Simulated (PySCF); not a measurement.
Species: (Me2Al-mu-NMe2)2, C8H24Al2N2.
Bonds: Al1–C2, Al1–C3, Al1–N4, Al1–N10, N4–C5, N4–C6, N4–Al7, Al7–C8, Al7–C9, Al7–N10, N10–C11, N10–C12. Hydrogens: H13, H14, H15 on C2; H16, H17, H18 on C3; H19, H20, H21 on C5; H22, H23, H24 on C6; H25, H26, H27 on C8; H28, H29, H30 on C9; H31, H32, H33 on C11; H34, H35, H36 on C12.

Computed with PBE0-D3(BJ)/def2-SVP geometry optimisation, gas phase in PySCF 2.14.0.

Question: How far are the bound atoms from Al1?

Answer: 4 atoms: C2 1.969 Å, C3 1.969 Å, N10 1.988 Å, N4 1.988 Å. The nearest atom not counted as bound is H17, at 2.57 Å (others tie with it).

Question: List the angles at Al1.

Answer: 
```csv
angle,degrees,distance of the outer atoms (Å)
C2–Al1–C3,119.1,3.40
C3–Al1–N10,112.6,3.29
C3–Al1–N4,112.4,3.29
C2–Al1–N4,110.1,3.24
C2–Al1–N10,110.1,3.24
N4–Al1–N10,88.4,2.77
```

Question: Describe the arrangement about Al1 in numbers.

Answer: Angles from 88.4° to 119.1°; τ4 = (360° − α − β)/141° = 0.91 with α and β the two widest (0 for a square, 1 for a tetrahedron).

Question: What are the other bond lengths?

Answer: N4–C5 and 3 like bonds 1.464 Å. (A selection.)

Question: Give some angles away from the centre.

Answer: Al1–N4–C5 113.1°, Al1–N4–C6 114.8°, Al1–N4–Al7 89.9°, C5–N4–C6 109.7°.

Question: What are the rotational constants (commonest isotopes, rigid rotor)?

Answer: A = 758.6, B = 655.7, C = 592.1 MHz: an asymmetric top.

Point group: C2v (every atom within 0.08 Å of its image). Charge 0, singlet. Not checked by PBE0-D3(BJ)/def2-SVP frequencies.

One conformer stands for the species.

Cost: the PBE0-D3(BJ)/def2-SVP geometry optimisation behind this (36 atoms in its input) took 5.1 min of wall time on 2 threads of AMD EPYC 7R43, with a peak memory of 2.7 GiB. The host was shared, so the time is rough.
